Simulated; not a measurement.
Calculated with an electronic-structure code (gas phase, PBE0-D4/def2-TZVP geometries, no zero-point term in ΔE). CCSD(T)/CBS adds triple-zeta CCSD(T) − MP2 to the extrapolated MP2 energy (def2 sets, frozen cores). This one scheme is used for every species. DFT in def2-TZVPP. B3LYP here is the variant with VWN-RPA as its local correlation; programs differ in this. Each species was taken in one conformer, which may not be the lowest.

`CBSCF` + H–F → `FBSCF` + CH₄  (ligand exchange at a B–C bond)

```tsv
level	ΔE (kcal/mol)	difference from CCSD(T)/CBS
PBE-D4	-29.2	-0.5
r2SCAN-D4	-31.4	-2.7
PBE0-D4	-28.9	-0.2
B3LYP-D4	-31.5	-2.8
ωB97X-V	-30.9	-2.2
ωB97M-V	-30.7	-2.0
B2PLYP	-31.8	-3.1
PBE	-30.0	-1.3
r2SCAN	-31.6	-2.9
PBE0	-29.6	-0.9
B3LYP	-32.7	-4.0
HF/def2-TZVPP	-34.5	-5.8
MP2/def2-TZVPP	-29.1	-0.4
SCS-MP2/def2-TZVPP	-30.5	-1.8
CCSD/def2-TZVPP	-30.2	-1.5
CCSD(T)/def2-TZVPP	-29.8	-1.1
HF/def2-QZVPP	-34.5	-5.8
MP2/def2-QZVPP	-28.5	0.2
SCS-MP2/def2-QZVPP	-29.9	-1.2
HF/CBS(def2)	-34.5	-5.8
MP2/CBS(def2)	-28.0	0.7
CCSD/CBS(def2)	-29.1	-0.4
CCSD(T)/CBS	-28.7	0
```

Largest T1 diagnostic among the species: 0.013.

In def2-TZVPP, CCSD(T) changes the Hartree–Fock value by +4.7 kcal/mol (the triples alone add +0.4 kcal/mol) and MP2 changes it by +5.4 kcal/mol. The D4 term adds +1.1 kcal/mol with B3LYP and +0.6 kcal/mol with PBE0; it sums over pairs of atoms, weighted by their polarisabilities, and B3LYP, whose exchange is more repulsive, gets the larger term.

CCSD(T)/CBS has its own doubt, a few kJ/mol and more with outer-core shells, so smaller differences from it don't rank the levels.

Wall-clock times of runs on species here (2 to 11 atoms): B97M-V/def2-TZVPP single point (3 runs), 0.45 to 13 s each on 2 threads; B3LYP-D4/def2-TZVPP single point (4 runs), 0.25 to 6.5 s each on 2 to 4 threads; wB97X-V/def2-TZVPP single point (4 runs), 0.4 to 11 s each on 2 to 4 threads; CCSD(T)/def2-TZVPP single point (4 runs), 0.25 s to 2.6 min each on 2 to 4 threads. The processor was Arm Neoverse V1 (where recorded). Some hosts were shared, and the program was a development build.
